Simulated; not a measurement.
nido-2,3-C2B4H8 (C₂H₈B₄), 14 atoms. Hardware: 4 threads of Arm Neoverse V1 on a shared host.

Correlated methods freeze 6 core orbitals.

Task: How many basis functions does each of these runs have, and roughly what does it cost? r2SCAN-D4/def2-TZVP, charge 0 singlet, energy, from earlier orbitals; ωB97M-V/def2-TZVP, charge 0 singlet, energy and forces, from earlier orbitals; PBE0-D4/def2-TZVP, charge 0 singlet, energy, from earlier orbitals; PBE-D4/def2-TZVP, charge 1 doublet, energy, from earlier orbitals; PBE-D4/def2-TZVP, charge 1 doublet at the geometry of the charge 0 singlet, energy, from earlier orbitals; B3LYP-D4/6-31G, charge 0 singlet, energy; ωB97X-V/def2-TZVP, charge 0 singlet, energy, from earlier orbitals; HSE06-D4/def2-TZVP, charge 0 singlet, energy, from earlier orbitals; PBE0-D4/def2-TZVP, charge 0 triplet at the geometry of the charge 0 singlet, energy; CCSD(T)/def2-TZVP, charge 0 singlet, energy, from earlier orbitals; PBE-D4/def2-SVP, charge 0 singlet, energy, from earlier orbitals; ωB97M-V/def2-TZVP, charge 1 doublet at the geometry of the charge 0 singlet, energy, from earlier orbitals.

Result: Other jobs shared the machine, so times can vary by a factor of up to 3. A dash marks memory too small to be measured apart from the calling script's.

```csv
run,functions,fitting or Cholesky vectors,wall time,peak host memory (GiB)
"B3LYP-D4/6-31G, charge 0 singlet, energy",70,1014,1 s,–
"PBE-D4/def2-SVP, charge 0 singlet, energy, from earlier orbitals",124,1396,1.1 s,–
"PBE0-D4/def2-TZVP, charge 0 singlet, energy, from earlier orbitals",234,1388,2.9 s,–
"HSE06-D4/def2-TZVP, charge 0 singlet, energy, from earlier orbitals",234,1388,3.2 s,0.56
"r2SCAN-D4/def2-TZVP, charge 0 singlet, energy, from earlier orbitals",234,1388,4.4 s,–
"PBE-D4/def2-TZVP, charge 1 doublet at the geometry of the charge 0 singlet, energy, from earlier orbitals",234,1388,4.6 s,–
"PBE-D4/def2-TZVP, charge 1 doublet, energy, from earlier orbitals",234,1388,4.8 s,–
"ωB97X-V/def2-TZVP, charge 0 singlet, energy, from earlier orbitals",234,1388,8 s,0.7
"ωB97M-V/def2-TZVP, charge 0 singlet, energy and forces, from earlier orbitals",234,1388,12 s,0.88
"PBE0-D4/def2-TZVP, charge 0 triplet at the geometry of the charge 0 singlet, energy",234,1388,12 s,0.79
"ωB97M-V/def2-TZVP, charge 1 doublet at the geometry of the charge 0 singlet, energy, from earlier orbitals",234,1388,17 s,1.1
"CCSD(T)/def2-TZVP, charge 0 singlet, energy, from earlier orbitals",234,1555,5.3 min,2.1
```
